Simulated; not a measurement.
Geometry optimisation, DFT PBE-D3(BJ), scalar-relativistic, plane waves, PAW.

Input:

```yaml
crystal:
  lattice:
    - [9.864, 0.0, 0.0]
    - [-4.932, 8.542475, 0.0]
    - [0.0, 0.0, 12.0]
  atoms:
    - { symbol: C, position: [0.0, 0.0, 0.08333333] }
    - { symbol: C, position: [0.16666666, 0.08333333, 0.08333333] }
    - { symbol: C, position: [-1.0e-08, 0.24999999, 0.08333333] }
    - { symbol: C, position: [0.16666666, 0.33333332, 0.08333333] }
    - { symbol: C, position: [-1.0e-08, 0.49999998, 0.08333333] }
    - { symbol: C, position: [0.16666665, 0.5833333, 0.08333333] }
    - { symbol: C, position: [-2.0e-08, 0.74999996, 0.08333333] }
    - { symbol: C, position: [0.16666665, 0.83333329, 0.08333333] }
    - { symbol: C, position: [0.25, 0.0, 0.08333333] }
    - { symbol: C, position: [0.41666666, 0.08333333, 0.08333333] }
    - { symbol: C, position: [0.24999999, 0.24999999, 0.08333333] }
    - { symbol: C, position: [0.41666666, 0.33333332, 0.08333333] }
    - { symbol: C, position: [0.24999999, 0.49999998, 0.08333333] }
    - { symbol: C, position: [0.41666665, 0.5833333, 0.08333333] }
    - { symbol: C, position: [0.24999998, 0.74999996, 0.08333333] }
    - { symbol: C, position: [0.41666665, 0.83333329, 0.08333333] }
    - { symbol: C, position: [0.5, 0.0, 0.08333333] }
    - { symbol: C, position: [0.66666666, 0.08333333, 0.08333333] }
    - { symbol: C, position: [0.49999999, 0.24999999, 0.08333333] }
    - { symbol: C, position: [0.66666666, 0.33333332, 0.08333333] }
    - { symbol: C, position: [0.49999999, 0.49999998, 0.08333333] }
    - { symbol: C, position: [0.66666665, 0.5833333, 0.08333333] }
    - { symbol: C, position: [0.49999998, 0.74999996, 0.08333333] }
    - { symbol: C, position: [0.66666665, 0.83333329, 0.08333333] }
    - { symbol: C, position: [0.75, 0.0, 0.08333333] }
    - { symbol: C, position: [0.91666666, 0.08333333, 0.08333333] }
    - { symbol: C, position: [0.74999999, 0.24999999, 0.08333333] }
    - { symbol: C, position: [0.91666666, 0.33333332, 0.08333333] }
    - { symbol: C, position: [0.74999999, 0.49999998, 0.08333333] }
    - { symbol: C, position: [0.91666665, 0.5833333, 0.08333333] }
    - { symbol: C, position: [0.74999998, 0.74999996, 0.08333333] }
    - { symbol: C, position: [0.91666665, 0.83333329, 0.08333333] }
    - { symbol: P, position: [-0.02777779, 0.61111108, 0.235], spin: 1.0 }
magnetization:
  spin_polarized: true
basis:
  ecutwfc: 420.0
kpoints:
  mp_grid: { grid: [2, 2, 1] }
hamiltonian:
  xc: pbe
  dispersion: d3bj
scf:
  occupations: { method: gaussian, width: 0.02 }
  lower_state_search: "off"
relax:
  f_tol: 0.03
  max_steps: 60
  adjacent_minimum: "off"
output:
  write_density: true
  write_potential: true
  elf: true
  volumetric_format: npy
```

Launched with:

```bash
$ dft run input.yaml --threads 4 --pin off --max-ram 10240MiB --backend cpu --events-out ev --progress --plain --runs-dir out
```

Question: Where does it end, and by what steps?

Answer: The forces met the threshold. Limits of this set-up: slab without dipole correction, a typed lattice constant that wasn't relaxed here. After 9 steps the energy has fallen by 0.557 eV; P33 moved furthest, 0.44 Å.

```tsv
step	energy less start (eV)	largest force component (eV/Å)	accepted
0	0.0000	2.339	yes
1	-0.4248	1.015	yes
2	-0.5267	0.473	yes
3	-0.5040	0.874	no
4	-0.5469	0.070	yes
5	-0.5530	0.172	yes
6	-0.5551	0.146	yes
7	-0.5564	0.041	yes
8	-0.5565	0.035	yes
9	-0.5567	0.009	yes
```

```xyz
33
Lattice="9.8640 0.0000 0.0000 -4.9320 8.5425 0.0000 0.0000 0.0000 12.0000" Properties=species:S:1:pos:R:3
C 0.006 0.004 1.001
C 1.237 0.716 0.975
C -1.227 2.138 1.001
C 0.006 2.849 0.975
C -2.441 4.268 1.129
C -1.218 4.989 1.006
C -3.689 6.430 1.129
C -2.454 7.129 1.006
C 2.472 0.002 0.955
C 3.706 0.713 0.923
C 1.233 2.136 0.952
C 2.469 2.849 0.921
C 0.005 4.275 0.955
C 1.237 4.989 0.923
C -1.218 6.415 0.958
C 0.006 7.122 0.925
C 4.936 0.007 0.930
C 6.172 0.721 0.965
C 3.698 2.138 0.918
C 4.927 2.850 0.956
C 2.468 4.269 0.918
C 3.699 4.977 0.956
C 1.241 6.406 0.930
C 2.478 7.120 0.965
C 7.407 0.005 0.978
C 8.635 0.714 0.987
C 6.173 2.137 1.001
C 7.409 2.845 1.050
C 4.907 4.257 1.003
C 6.149 4.974 1.255
C 3.704 6.413 1.001
C 4.935 7.129 1.050
P -3.442 5.132 3.222
```

Whether the end is a true minimum wasn't checked by a vibrational analysis.

Time of the run: 2.2 min on 4 threads of Intel(R) Xeon(R) Platinum 8488C (Sapphire Rapids) (shared host), peak memory 2.4 GiB.
